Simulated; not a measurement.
Values are calculated unless marked as measured or tabulated.
All-electron atom: Po43+ in [Kr] 4d5. Code: a radial shooting solver on a logarithmic mesh with Libxc functionals. Model: non-relativistic Kohn-Sham, LDA (Slater exchange, Perdew-Wang correlation), spin-unpolarised, spherical densities, point nucleus; relativity is left out, which matters for an element this heavy.

Radial electron density D(r) = 4 pi r^2 rho(r):

r (bohr)   D(r) (e/bohr)
0.0007715          2.800
0.0008769          3.554
0.0009966          4.499
0.001133           5.681
0.001287           7.150
0.001463           8.968
0.001676           11.36
0.001905           14.12
0.002165           17.46
0.002461           21.46
0.002797           26.20
0.003179           31.75
0.003613           38.14
0.004107           45.37
0.004668           53.37
0.005305           62.01
0.006029           71.03
0.006853           80.09
0.007788           88.73
0.008852           96.42
0.01006            102.6
0.01143            106.8
0.0131             108.6
0.01489            108.1
0.01692            105.8
0.01923            102.8
0.02186            100.7
0.02484            100.9
0.02824            104.9
0.03209            113.1
0.03648            124.7
0.04146            137.4
0.04712            147.8
0.05355            152.7
0.06086            150.3
0.06917            142.0
0.07862            131.8
0.08936            125.0
0.1024             125.7
0.1164             132.5
0.1322             138.6
0.1503             135.8
0.1708             119.8
0.1942             94.33
0.2207             69.60
0.2508             55.06
0.285              52.36
0.324              54.50
0.3682             52.29
0.4185             42.00
0.4756             27.13
0.5406             13.78
0.6144             5.394
0.6983             1.587
0.8               0.3061
0.9093           0.04530
1.033           0.004528
1.175          0.0002916

D(r) has 4 maxima, at r = 0.0135, 0.0549, 0.137, 0.332 bohr, and minima at 0.0231, 0.0945, 0.276 bohr, inside which lie 1.92, 11.45, 29.36 electrons.

Cost: the run behind this took 0.08 s of wall time on one thread (processor not recorded).
